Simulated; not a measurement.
Question: Rf I, 104 electrons, occupied as [Rn] 5f14 6d2 7s1 7p1 (not the ground configuration). All-electron calculation, scalar-relativistic Kohn-Sham, PBE, spin-polarised, spherical densities, point nucleus; open shells are filled with parallel spins first (spin-orbit coupling, left out, can overturn this in heavy ions). Program: a radial shooting solver on a logarithmic mesh with Libxc functionals. Some entries of the table are withheld. Estimate them.

| orbital | occ. | eigenvalue (Ry) | <r^2> (bohr^2) |
|---|---|---|---|
| 1s up | 1 | -11636.19 | 0.0001797 |
| 1s down | 1 | -11636.19 | 0.0001797 |
| 2s up | 1 | -2286.667 | 0.002643 |
| 2s down | 1 | -2286.664 | 0.002643 |
| 2p up | 3 | -1794.095 | 0.002577 |
| 2p down | 3 | -1794.092 | 0.002577 |
| 3s up | 1 | -599.1168 | 0.01705 |
| 3s down | 1 | -599.1163 | 0.01705 |
| 3p up | 3 | -466.2515 | 0.01950 |
| 3p down | 3 | -466.2511 | 0.01950 |
| 3d up | 5 | -374.1011 | 0.01646 |
| 3d down | 5 | -374.0998 | 0.01646 |
| 4s up | 1 | -163.3633 | 0.07683 |
| 4s down | 1 | -163.3613 | 0.07683 |
| 4p up | 3 | -120.3012 | 0.09386 |
| 4p down | 3 | -120.2993 | 0.09386 |
| 4d up | 5 | -85.17533 | 0.1013 |
| 4d down | 5 | -85.17309 | 0.1013 |
| 4f up | 7 | -50.58620 | 0.09407 |
| 4f down | 7 | -50.58427 | 0.09406 |
| 5s up | 1 | -38.78274 | 0.3072 |
| 5s down | 1 | -38.77881 | 0.3072 |
| 5p up | 3 | -24.83198 | 0.4038 |
| 5p down | 3 | -24.82890 | 0.4038 |
| 5d up | 5 | -12.56179 | 0.5376 |
| 5d down | 5 | -12.55837 | 0.5373 |
| 6s up | 1 | -5.82926 | 1.452 |
| 6s down | 1 | -5.80107 | 1.442 |
| 6p up | 3 | -2.59170 | 2.421 |
| 6p down | 3 | -2.52729 | 2.372 |
| 5f up | 7 | (1) | 1.080 |
| 5f down | 7 | (2) | 1.058 |
| 7s up | 1 | (3) | (4) |
| 7s down | 0 | (5) | (6) |
| 6d up | 2 | -0.29543 | 8.513 |
| 7p up | 1 | -0.16677 | 27.14 |
| 6d down | 0 | -0.15712 | 7.674 |

Answer: 
(1) 5f up eigenvalue (Ry): -1.39919
(2) 5f down eigenvalue (Ry): -1.38182
(3) 7s up eigenvalue (Ry): -0.56199
(4) 7s up <r^2> (bohr^2): 11.24
(5) 7s down eigenvalue (Ry): -0.40225
(6) 7s down <r^2> (bohr^2): 10.73

The calculation behind this took 0.42 s of wall time on one thread (processor not recorded).
